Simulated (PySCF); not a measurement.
**Np⁶⁴⁺: ionisation energy**

Np⁶⁴⁺ [Ar] 3d10 4s1 (2S) → Np⁶⁵⁺ [Ar] 3d10 (1S), as a difference of total energies. All numbers are calculated (PySCF 2.14, the spin-free X2C one-electron Hamiltonian (Gaussian nucleus), in an even-tempered Gaussian basis (18 s from 10 bohr⁻², ratio 2.5; 14 p from 14 bohr⁻², ratio 2.5; 7 d from 24 bohr⁻², ratio 2.5; 4 f from 60 bohr⁻², ratio 2.7; 4 g from 89 bohr⁻², ratio 2.7)). Correlated levels: outer shells: [Ne] frozen; virtual orbitals above 40 to 60 times the deepest correlated orbital energy dropped. The calculations carry no spin-orbit coupling.

```
                method  ionisation energy (eV)
                   UHF                  4736.4
                   LDA                  4746.4
                   PBE                  4748.7
                  PBE0                  4745.8
                r2SCAN                  4740.0
                 M06-L                  4736.4
                  BP86                  4747.1
    MP2 (outer shells)                  4738.0
SCS-MP2 (outer shells)                  4737.7
```

Breit and QED terms and the two-electron picture change are absent.

For comparison: 4744 ± 24 eV (theoretical estimate listed by NIST; NIST Atomic Spectra Database, ionization energies).
